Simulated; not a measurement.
## Nudged elastic band run: AlBCl₂FH₃O

Input:

```yaml
crystal:
  periodic: [false, false, false]
  atoms:
    - { symbol: B, position_ang: [0.172778, -0.359197, 0.396807] }
    - { symbol: Cl, position_ang: [-0.58965, 0.804008, 1.537408] }
    - { symbol: F, position_ang: [1.422876, -0.118216, -0.015322] }
    - { symbol: Cl, position_ang: [-0.974193, -0.406466, -1.4103] }
    - { symbol: O, position_ang: [-0.069808, -1.782202, 0.777285] }
    - { symbol: Al, position_ang: [-1.054695, -2.581079, -0.695178] }
    - { symbol: H, position_ang: [-0.110818, -3.504763, -1.574741] }
    - { symbol: H, position_ang: [-2.475837, -2.975207, -0.092519] }
    - { symbol: H, position_ang: [-0.472353, -1.821878, 1.668458] }
basis:
  gaussian: { orbitals: def2-SVP }
hamiltonian:
  xc: pbe
neb:
  order_check: false
  images: 5
  f_tol: 0.05
  max_iterations: 60
  final_atoms:
    - { symbol: B, position_ang: [0.60306832, -0.84201758, -0.32992002] }
    - { symbol: Cl, position_ang: [-1.19369391, 0.24088594, 2.48608784] }
    - { symbol: F, position_ang: [1.58077434, 0.01574049, -0.11005079] }
    - { symbol: Cl, position_ang: [-0.28833481, -0.69592755, -1.95975382] }
    - { symbol: O, position_ang: [0.15396973, -1.82076871, 0.44228564] }
    - { symbol: Al, position_ang: [-1.16583999, -2.64684225, -0.53711127] }
    - { symbol: H, position_ang: [-2.64401652, -2.27807067, -0.09662194] }
    - { symbol: H, position_ang: [-0.6744588, -3.944413, -1.30925048] }
    - { symbol: H, position_ang: [-0.52316835, -0.77358666, 2.00623286] }
  initial_path:
    images:
      - { positions_ang: [[0.172778, -0.359197, 0.396807], [-0.58965, 0.804008, 1.537408], [1.422876, -0.118216, -0.015322], [-0.974193, -0.406466, -1.4103], [-0.069808, -1.782202, 0.777285], [-1.054695, -2.581079, -0.695178], [-0.110818, -3.504763, -1.574741], [-2.475837, -2.975207, -0.092519], [-0.472353, -1.821878, 1.668458]] }
      - { positions_ang: [[0.12618019, -0.24267732, 0.28749463], [-0.44457718, 0.51868172, 1.78177261], [1.35781528, -0.08630522, -0.17427628], [-1.14706281, -0.2562797, -1.27137197], [-0.13454651, -1.72889749, 0.7027994], [-0.99917636, -2.69030414, -0.63223729], [-0.15830009, -3.78083818, -1.20363649], [-2.34054109, -2.85412351, -0.55513954], [-0.41149143, -1.62425617, 1.65649294]] }
      - { positions_ang: [[0.07958239, -0.12615764, 0.17818226], [-0.29950436, 0.23335543, 2.02613721], [1.29275455, -0.05439443, -0.33323056], [-1.31993263, -0.10609339, -1.13244394], [-0.19928503, -1.67559297, 0.62831381], [-0.94365773, -2.79952928, -0.56929659], [-0.20578218, -4.05691336, -0.83253198], [-2.20524517, -2.73304001, -1.01776008], [-0.35062985, -1.42663435, 1.64452788]] }
      - { positions_ang: [[0.03298458, -0.00963795, 0.06886989], [-0.15443154, -0.05197085, 2.27050182], [1.22769383, -0.02248365, -0.49218485], [-1.49280244, 0.04409291, -0.99351591], [-0.26402354, -1.62228846, 0.55382821], [-0.88813909, -2.90875442, -0.50635588], [-0.25326427, -4.33298853, -0.46142748], [-2.06994926, -2.61195652, -1.48038062], [-0.28976828, -1.22901252, 1.63256281]] }
      - { positions_ang: [[0.2230125, -0.28709783, -0.06406008], [-0.50085233, 0.04564808, 2.34236382], [1.34538733, -0.00974227, -0.36480683], [-1.09131323, -0.20258057, -1.31559521], [-0.12469245, -1.68844854, 0.51664735], [-0.98070606, -2.82145037, -0.51660768], [-1.05018168, -3.64801591, -0.33982563], [-1.60478577, -3.05610868, -1.42333724], [-0.3675683, -1.0772039, 1.75711949]] }
      - { positions_ang: [[0.41304041, -0.56455771, -0.19699005], [-0.84727312, 0.14326701, 2.41422583], [1.46308083, 0.00299911, -0.23742881], [-0.68982402, -0.44925406, -1.63767452], [0.01463864, -1.75460863, 0.4794665], [-1.07327302, -2.73414631, -0.52685948], [-1.8470991, -2.96304329, -0.21822378], [-1.13962229, -3.50026084, -1.36629386], [-0.44536833, -0.92539528, 1.88167618]] }
      - { positions_ang: [[0.60306832, -0.84201758, -0.32992002], [-1.19369391, 0.24088594, 2.48608784], [1.58077434, 0.01574049, -0.11005079], [-0.28833481, -0.69592755, -1.95975382], [0.15396973, -1.82076871, 0.44228564], [-1.16583999, -2.64684225, -0.53711127], [-2.64401652, -2.27807067, -0.09662194], [-0.6744588, -3.944413, -1.30925048], [-0.52316835, -0.77358666, 2.00623286]] }
```

Run as:

```bash
$ dft run input.yaml --threads 2 --pin off --max-ram 3072MiB --backend cpu --events-out ev --progress --plain --runs-dir out
```

Output, in part (warnings, iteration lines):

```
NEB end point (image 0): max|allowed force component| = 1.853e-2 eV/Å (the criterion of neb.relax_end_points is 1.000e-2)
NEB end point (image 6): max|allowed force component| = 1.792e-2 eV/Å (the criterion of neb.relax_end_points is 1.000e-2)
NEB iter   1: max|band force component| = 5.686e1 eV/Å  barrier→ = 19.1388 eV  barrier← = 18.5383 eV  Δτ_max = 0.2000 Å  (196 SCF iters)
NEB iter   2: max|band force component| = 1.942e1 eV/Å  barrier→ = 8.2888 eV  barrier← = 7.6883 eV  Δτ_max = 0.2000 Å  (168 SCF iters)
NEB iter   3: max|band force component| = 8.594e0 eV/Å  barrier→ = 4.3865 eV  barrier← = 3.7860 eV  Δτ_max = 0.1985 Å  (158 SCF iters)
NEB iter   4: max|band force component| = 3.730e0 eV/Å  barrier→ = 2.4387 eV  barrier← = 1.8382 eV  Δτ_max = 0.1980 Å  (156 SCF iters)
NEB iter   5: max|band force component| = 2.239e0 eV/Å  barrier→ = 1.7037 eV  barrier← = 1.1032 eV  Δτ_max = 0.2000 Å  (158 SCF iters)
NEB iter   6: max|band force component| = 3.148e0 eV/Å  barrier→ = 1.5786 eV  barrier← = 0.9781 eV  Δτ_max = 0.1013 Å  (153 SCF iters)
NEB iter   7: max|band force component| = 7.727e-1 eV/Å  barrier→ = 1.3944 eV  barrier← = 0.7939 eV  Δτ_max = 0.1992 Å  (148 SCF iters)
NEB iter   8: max|band force component| = 9.653e-1 eV/Å  barrier→ = 1.4905 eV  barrier← = 0.8900 eV  Δτ_max = 0.1001 Å  (156 SCF iters)
NEB iter   9: max|band force component| = 4.491e-1 eV/Å  barrier→ = 1.5011 eV  barrier← = 0.9005 eV  CI = image 3  Δτ_max = 0.1013 Å  (143 SCF iters)
NEB iter  10: max|band force component| = 6.045e-1 eV/Å  barrier→ = 1.5886 eV  barrier← = 0.9881 eV  CI = image 3  Δτ_max = 0.0501 Å  (146 SCF iters)
NEB iter  11: max|band force component| = 4.270e-1 eV/Å  barrier→ = 1.5543 eV  barrier← = 0.9538 eV  CI = image 3  Δτ_max = 0.0995 Å  (142 SCF iters)
NEB iter  12: max|band force component| = 9.112e-1 eV/Å  barrier→ = 1.5159 eV  barrier← = 0.9154 eV  CI = image 3  Δτ_max = 0.0508 Å  (140 SCF iters)
NEB iter  13: max|band force component| = 4.251e-1 eV/Å  barrier→ = 1.5041 eV  barrier← = 0.9036 eV  CI = image 3  Δτ_max = 0.0996 Å  (141 SCF iters)
NEB iter  14: max|band force component| = 3.282e-1 eV/Å  barrier→ = 1.4866 eV  barrier← = 0.8861 eV  CI = image 3  Δτ_max = 0.0999 Å  (141 SCF iters)
NEB iter  15: max|band force component| = 9.493e-2 eV/Å  barrier→ = 1.4737 eV  barrier← = 0.8732 eV  CI = image 3  Δτ_max = 0.1991 Å  (141 SCF iters)
NEB iter  16: max|band force component| = 1.238e-1 eV/Å  barrier→ = 1.4557 eV  barrier← = 0.8552 eV  CI = image 3  Δτ_max = 0.1000 Å  (140 SCF iters)
NEB iter  17: max|band force component| = 1.259e-1 eV/Å  barrier→ = 1.4492 eV  barrier← = 0.8487 eV  CI = image 3  Δτ_max = 0.0499 Å  (141 SCF iters)
NEB iter  18: max|band force component| = 1.091e-1 eV/Å  barrier→ = 1.4461 eV  barrier← = 0.8456 eV  CI = image 3  Δτ_max = 0.0501 Å  (140 SCF iters)
NEB iter  19: max|band force component| = 1.104e-1 eV/Å  barrier→ = 1.4433 eV  barrier← = 0.8428 eV  CI = image 3  Δτ_max = 0.0250 Å  (140 SCF iters)
NEB iter  20: max|band force component| = 8.354e-2 eV/Å  barrier→ = 1.4418 eV  barrier← = 0.8413 eV  CI = image 3  Δτ_max = 0.0250 Å  (142 SCF iters)
NEB iter  21: max|band force component| = 8.578e-2 eV/Å  barrier→ = 1.4404 eV  barrier← = 0.8399 eV  CI = image 3  Δτ_max = 0.0250 Å  (141 SCF iters)
NEB iter  22: max|band force component| = 5.600e-2 eV/Å  barrier→ = 1.4390 eV  barrier← = 0.8385 eV  CI = image 3  Δτ_max = 0.0250 Å  (143 SCF iters)
NEB iter  23: max|band force component| = 9.115e-2 eV/Å  barrier→ = 1.4376 eV  barrier← = 0.8371 eV  CI = image 3  Δτ_max = 0.0125 Å  (141 SCF iters)
NEB iter  24: max|band force component| = 5.571e-2 eV/Å  barrier→ = 1.4369 eV  barrier← = 0.8364 eV  CI = image 3  Δτ_max = 0.0125 Å  (143 SCF iters)
NEB iter  25: max|band force component| = 4.814e-2 eV/Å  barrier→ = 1.4361 eV  barrier← = 0.8356 eV  CI = image 3  Δτ_max = 0.0125 Å  (144 SCF iters)
NEB iter  26: max|band force component| = 4.668e-2 eV/Å  barrier→ = 1.4354 eV  barrier← = 0.8349 eV  CI = image 3  Δτ_max = 0.0250 Å  (29 SCF iters)
NEB iter  27: max|band force component| = 7.789e-2 eV/Å  barrier→ = 1.4337 eV  barrier← = 0.8332 eV  CI = image 3  Δτ_max = 0.0501 Å  (28 SCF iters)
NEB iter  28: max|band force component| = 7.261e-2 eV/Å  barrier→ = 1.4306 eV  barrier← = 0.8301 eV  CI = image 3  Δτ_max = 0.0501 Å  (143 SCF iters)
NEB iter  29: max|band force component| = 9.070e-2 eV/Å  barrier→ = 1.4263 eV  barrier← = 0.8258 eV  CI = image 3  Δτ_max = 0.0250 Å  (143 SCF iters)
NEB iter  30: max|band force component| = 9.717e-2 eV/Å  barrier→ = 1.4241 eV  barrier← = 0.8236 eV  CI = image 3  Δτ_max = 0.0250 Å  (143 SCF iters)
NEB iter  31: max|band force component| = 1.070e-1 eV/Å  barrier→ = 1.4216 eV  barrier← = 0.8211 eV  CI = image 3  Δτ_max = 0.0250 Å  (141 SCF iters)
NEB iter  32: max|band force component| = 1.165e-1 eV/Å  barrier→ = 1.4188 eV  barrier← = 0.8183 eV  CI = image 3  Δτ_max = 0.0501 Å  (141 SCF iters)
NEB iter  33: max|band force component| = 1.364e-1 eV/Å  barrier→ = 1.4124 eV  barrier← = 0.8119 eV  CI = image 3  Δτ_max = 0.0501 Å  (143 SCF iters)
NEB iter  34: max|band force component| = 1.584e-1 eV/Å  barrier→ = 1.4046 eV  barrier← = 0.8041 eV  CI = image 3  Δτ_max = 0.0502 Å  (142 SCF iters)
NEB iter  35: max|band force component| = 2.284e-1 eV/Å  barrier→ = 1.3953 eV  barrier← = 0.7948 eV  CI = image 3  Δτ_max = 0.0250 Å  (144 SCF iters)
NEB iter  36: max|band force component| = 1.930e-1 eV/Å  barrier→ = 1.3899 eV  barrier← = 0.7894 eV  CI = image 3  Δτ_max = 0.0502 Å  (143 SCF iters)
NEB iter  37: max|band force component| = 2.173e-1 eV/Å  barrier→ = 1.3773 eV  barrier← = 0.7767 eV  CI = image 3  Δτ_max = 0.1004 Å  (143 SCF iters)
NEB iter  38: max|band force component| = 2.654e-1 eV/Å  barrier→ = 1.3453 eV  barrier← = 0.7448 eV  CI = image 3  Δτ_max = 0.1006 Å  (141 SCF iters)
NEB iter  39: max|band force component| = 3.019e-1 eV/Å  barrier→ = 1.3060 eV  barrier← = 0.7055 eV  CI = image 3  Δτ_max = 0.2000 Å  (142 SCF iters)
NEB iter  40: max|band force component| = 6.293e-1 eV/Å  barrier→ = 1.2313 eV  barrier← = 0.6308 eV  CI = image 3  Δτ_max = 0.1002 Å  (152 SCF iters)
NEB iter  41: max|band force component| = 4.300e-1 eV/Å  barrier→ = 1.2004 eV  barrier← = 0.5999 eV  CI = image 3  Δτ_max = 0.2000 Å  (142 SCF iters)
NEB iter  42: max|band force component| = 4.783e-1 eV/Å  barrier→ = 1.1792 eV  barrier← = 0.5787 eV  CI = image 3  Δτ_max = 0.1010 Å  (152 SCF iters)
NEB iter  43: max|band force component| = 2.949e-1 eV/Å  barrier→ = 1.1584 eV  barrier← = 0.5579 eV  CI = image 3  Δτ_max = 0.1003 Å  (144 SCF iters)
NEB iter  44: max|band force component| = 2.648e-1 eV/Å  barrier→ = 1.1589 eV  barrier← = 0.5584 eV  CI = image 3  Δτ_max = 0.0953 Å  (141 SCF iters)
NEB iter  45: max|band force component| = 2.383e-1 eV/Å  barrier→ = 1.1555 eV  barrier← = 0.5549 eV  CI = image 3  Δτ_max = 0.1859 Å  (145 SCF iters)
NEB iter  46: max|band force component| = 2.599e-1 eV/Å  barrier→ = 1.1520 eV  barrier← = 0.5515 eV  CI = image 3  Δτ_max = 0.1884 Å  (145 SCF iters)
NEB iter  47: max|band force component| = 2.532e-1 eV/Å  barrier→ = 1.1501 eV  barrier← = 0.5496 eV  CI = image 3  Δτ_max = 0.1984 Å  (144 SCF iters)
NEB iter  48: max|band force component| = 2.537e-1 eV/Å  barrier→ = 1.1496 eV  barrier← = 0.5491 eV  CI = image 3  Δτ_max = 0.0702 Å  (141 SCF iters)
NEB iter  49: max|band force component| = 2.470e-1 eV/Å  barrier→ = 1.1493 eV  barrier← = 0.5488 eV  CI = image 3  Δτ_max = 0.0982 Å  (146 SCF iters)
NEB iter  50: max|band force component| = 1.620e-1 eV/Å  barrier→ = 1.1491 eV  barrier← = 0.5486 eV  CI = image 3  Δτ_max = 0.0985 Å  (145 SCF iters)
NEB iter  51: max|band force component| = 1.588e-1 eV/Å  barrier→ = 1.1491 eV  barrier← = 0.5486 eV  CI = image 3  Δτ_max = 0.1024 Å  (135 SCF iters)
NEB iter  52: max|band force component| = 2.525e-1 eV/Å  barrier→ = 1.1491 eV  barrier← = 0.5486 eV  CI = image 3  Δτ_max = 0.0493 Å  (138 SCF iters)
NEB iter  53: max|band force component| = 1.816e-1 eV/Å  barrier→ = 1.1491 eV  barrier← = 0.5486 eV  CI = image 3  Δτ_max = 0.0494 Å  (132 SCF iters)
NEB iter  54: max|band force component| = 1.404e-1 eV/Å  barrier→ = 1.1491 eV  barrier← = 0.5486 eV  CI = image 3  Δτ_max = 0.0493 Å  (119 SCF iters)
NEB iter  55: max|band force component| = 1.787e-1 eV/Å  barrier→ = 1.1491 eV  barrier← = 0.5486 eV  CI = image 3  Δτ_max = 0.0250 Å  (119 SCF iters)
NEB iter  56: max|band force component| = 1.652e-1 eV/Å  barrier→ = 1.1491 eV  barrier← = 0.5486 eV  CI = image 3  Δτ_max = 0.0249 Å  (113 SCF iters)
NEB iter  57: max|band force component| = 1.151e-1 eV/Å  barrier→ = 1.1491 eV  barrier← = 0.5486 eV  CI = image 3  Δτ_max = 0.0249 Å  (111 SCF iters)
NEB iter  58: max|band force component| = 8.668e-2 eV/Å  barrier→ = 1.1491 eV  barrier← = 0.5486 eV  CI = image 3  Δτ_max = 0.0498 Å  (112 SCF iters)
NEB iter  59: max|band force component| = 9.482e-2 eV/Å  barrier→ = 1.1491 eV  barrier← = 0.5486 eV  CI = image 3  Δτ_max = 0.0497 Å  (111 SCF iters)
NEB iter  60: max|band force component| = 1.163e-1 eV/Å  barrier→ = 1.1491 eV  barrier← = 0.5486 eV  CI = image 3  Δτ_max = 0.0497 Å  (111 SCF iters)
Error: NEB band did not converge after 60 iterations: max|band force component| = 1.16e-1 eV/Å (threshold 5.0e-2), which iteration 26 met ahead of a move of the climbing image (`neb.f_tol`); raise `neb.max_iterations` in a new run, which can start from the last band evaluated (`neb.initial_path`, …
```

It did not converge within its limit. The band force fell under the threshold earlier too, but the program's further tests of the path sent the band on. The band didn't meet its force threshold, so its energies are provisional: the largest band force was still 0.12 eV/Å, and over the last iterations the top stayed at 1.15 eV. Neighbouring images lie up to 2.9 Å apart, so the band is torn or far too coarse. The orbitals stay closed-shell, which can raise the energy where a bond breaks towards radicals; this wasn't checked here.

Final band (atoms are numbered from 1 in the order of the input):

| image | path coordinate (Å) | energy (kJ/mol) | B1–Cl2 (Å) | O5–H9 (Å) | Cl2–H9 (Å) |
| --- | --- | --- | --- | --- | --- |
| 0 | 0.00 | 0.0 | 1.80 | 0.98 | 2.63 |
| 1 | 2.95 | 52.8 | 1.80 | 0.98 | 3.54 |
| 2 | 5.90 | 71.9 | 1.90 | 0.97 | 3.51 |
| 3 | 8.83 | 110.9 | 2.27 | 1.35 | 1.49 |
| 4 | 9.38 | 71.4 | 2.80 | 1.81 | 1.32 |
| 5 | 9.92 | 59.3 | 3.25 | 2.05 | 1.31 |
| 6 | 10.46 | 57.9 | 3.51 | 2.00 | 1.31 |

The run took 11 min on 2 threads of AMD EPYC 7R43 64-Core Processor (Zen 3), on a shared host, peak memory 0.18 GiB.
